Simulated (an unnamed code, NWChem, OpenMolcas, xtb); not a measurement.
# Redistribution: CHClF2 + CH2BrI → CHF2I + CH2BrCl

Species: CHClF2 `FC(F)Cl`, singlet; CH2BrI (bromoiodomethane) `BrCI`, singlet; CHF2I `FC(F)I`, singlet; CH2BrCl (bromochloromethane) `ClCBr`, singlet. The partners trade Cl for I; both sit on C, so the bond types are kept.

Shapes, held fixed at every level: PBE0-D4/def2-TZVP. Programs: unnamed code, NWChem 7.3.0, OpenMolcas 26.06, xtb 6.7.1. A level may come from different programs for different species; with the same settings they agree closely. The zero-point and thermal change to 298 K, harmonic and unscaled (PBE0-D4/def2-TZVP), is +0.2 kJ/mol.

```json
{"level": "GFN1-xTB", "kind": "semi-empirical", "ΔH(298 K) (kJ/mol)": "-3.3", "less CCSD(T)/def2-TZVPP": "-26.1"}
{"level": "SPW92/def2-TZVPP", "kind": "LDA", "ΔH(298 K) (kJ/mol)": "+16.0", "less CCSD(T)/def2-TZVPP": "-6.8"}
{"level": "PBE0/def2-SVP", "kind": "global hybrid", "ΔH(298 K) (kJ/mol)": "+24.6", "less CCSD(T)/def2-TZVPP": "+1.8"}
{"level": "r2SCAN0-D4/def2-TZVPP", "kind": "global hybrid", "ΔH(298 K) (kJ/mol)": "+19.6", "less CCSD(T)/def2-TZVPP": "-3.2"}
{"level": "MP2/def2-SVP", "kind": "perturbation theory", "ΔH(298 K) (kJ/mol)": "+32.2", "less CCSD(T)/def2-TZVPP": "+9.4"}
{"level": "CCSD(T)/def2-SVP", "kind": "coupled cluster or CI", "ΔH(298 K) (kJ/mol)": "+29.0", "less CCSD(T)/def2-TZVPP": "+6.2"}
{"level": "CCSD/def2-SVP", "kind": "coupled cluster or CI", "ΔH(298 K) (kJ/mol)": "+29.4", "less CCSD(T)/def2-TZVPP": "+6.6"}
{"level": "CCSD/def2-TZVPP", "kind": "coupled cluster or CI", "ΔH(298 K) (kJ/mol)": "+23.2", "less CCSD(T)/def2-TZVPP": "+0.4"}
{"level": "CCSD(T)/def2-TZVPP", "kind": "coupled cluster or CI", "ΔH(298 K) (kJ/mol)": "+22.8", "less CCSD(T)/def2-TZVPP": "0.0"}
```

The highest level, CCSD(T)/def2-TZVPP, gives ΔH(298 K) = +22.8 kJ/mol; the levels span -3.3 to +32.2. They disagree on the sign: 8 of 9 are positive. The column of differences is taken from that level and isn't an error. No measured value is set beside it here. For atoms past krypton def2 sets carry core potentials with scalar relativity. Relativity is left out for Br. Outer-core shells of Br, I are correlated, in sets that cover them unevenly.

Run times: 38 timed runs behind this, on 1 to 4 threads of various AMD EPYC, Arm Neoverse and Intel Xeon processors (where recorded). Among them: r2SCAN0-D4/def2-TZVPP single point in the unnamed code (4 runs, 5 atoms), 2 to 3.9 s each on 2 to 4 threads; PBE0-D4/def2-TZVP vibrational analysis in the unnamed code (4 runs, 5 atoms), 15 to 48 s each on 2 to 4 threads. Some hosts were shared with other jobs. The unnamed code was a development build.
